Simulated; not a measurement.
Ge IV, configuration [Ar] 3d8 4s1 5s2 (not the ground configuration). Method: scalar-relativistic Kohn-Sham, BLYP, spin-polarised, spherical densities, finite nucleus; open shells are filled with parallel spins first; Fermi nuclear charge, rms radius 4.0742 fm; computed with a radial shooting solver on a logarithmic mesh with Libxc functionals.

Unscreened Slater integrals over Kohn-Sham orbitals (hartree). They are taken over the spin-up orbitals. Empty in this configuration: 4p.

F0(5s,5s): 0.25692
F0(5s,4s): 0.31671
G0(5s,4s): 0.020789
F0(5s,3d): 0.34790
G2(5s,3d): 0.013997
F0(5s,3p): 0.34894
G1(5s,3p): 0.012217
F0(5s,4p): 0.31087
G1(5s,4p): 0.031819
F0(4s,4s): 0.55122
F0(4s,3d): 0.69349
G2(4s,3d): 0.069188
F0(4s,3p): 0.69781
G1(4s,3p): 0.054645
F0(4s,4p): 0.51971
G1(4s,4p): 0.35244
F0(3d,3d): 1.3849
F2(3d,3d): 0.66264
F4(3d,3d): 0.41675
F0(3d,3p): 1.4029
F2(3d,3p): 0.67459
G1(3d,3p): 0.81843
G3(3d,3p): 0.50669
F0(3d,4p): 0.63231
F2(3d,4p): 0.15311
G1(3d,4p): 0.054989
G3(3d,4p): 0.051259
F0(3p,3p): 1.4344
F2(3p,3p): 0.71967
F0(3p,4p): 0.63578
F2(3p,4p): 0.14595
G0(3p,4p): 0.038699
G2(3p,4p): 0.045498
F0(4p,4p): 0.49384
F2(4p,4p): 0.26308

Derived for the open shells (J is the average intra-shell exchange parameter used in DFT+U). 3d: Racah B = F2/49 - 5 F4/441 = 0.008798 hartree, C = 35 F4/441 = 0.03308 hartree, C/B = 3.76, F4/F2 = 0.629, J = (F2 + F4)/14 = 0.07710 hartree.

Time and hardware: the calculation behind this took 0.24 s (wall time) on one thread (processor not recorded).
